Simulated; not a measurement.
All-electron atom: Sc+ in [Ar] 3d1 4s1. Calculated with a radial shooting solver on a logarithmic mesh with Libxc functionals: non-relativistic Kohn-Sham, r2SCAN, spin-polarised, spherical densities, point nucleus; open shells are filled with parallel spins first; meta-GGA in the generalised Kohn-Sham scheme.

Normalised radial functions P(r) = r R(r), r in bohr:

r	2p down	3p up
0.004072	0.0046	0.0016
0.005303	0.0076	0.0026
0.00696	0.0130	0.0045
0.009063	0.0215	0.0074
0.0118	0.0354	0.0122
0.01549	0.0587	0.0203
0.02017	0.0949	0.0328
0.02648	0.1532	0.0529
0.03448	0.2395	0.0825
0.04489	0.3657	0.1257
0.05892	0.5480	0.1875
0.07673	0.7805	0.2649
0.1007	1.0690	0.3572
0.1311	1.3656	0.4434
0.1708	1.6182	0.4964
0.2241	1.7472	0.4720
0.2919	1.6704	0.3279
0.3831	1.3683	0.0383
0.4988	0.9358	-0.3418
0.6495	0.5088	-0.7207
0.8526	0.2057	-0.9658
1.11	0.0602	-0.9653
1.457	0.0107	-0.7489
1.897	0.0012	-0.4562
2.471	0.0001	-0.2118
3.243	0.0000	-0.0717
4.223	0.0000	-0.0172
5.543	0.0000	-0.0023
7.217	0.0000	-0.0002
9.398	0.0000	0.0000

2p down: eigenvalue -399.17 eV, 0 radial nodes, <r> = 0.308 bohr, 90 % of the charge inside 0.506 bohr. 3p up: eigenvalue -42.095 eV, 1 radial node at r = 0.394 bohr, <r> = 1.17 bohr, 90 % of the charge inside 1.80 bohr.

Timing: the calculation behind this took 0.1 s (wall time) on one thread (processor not recorded).
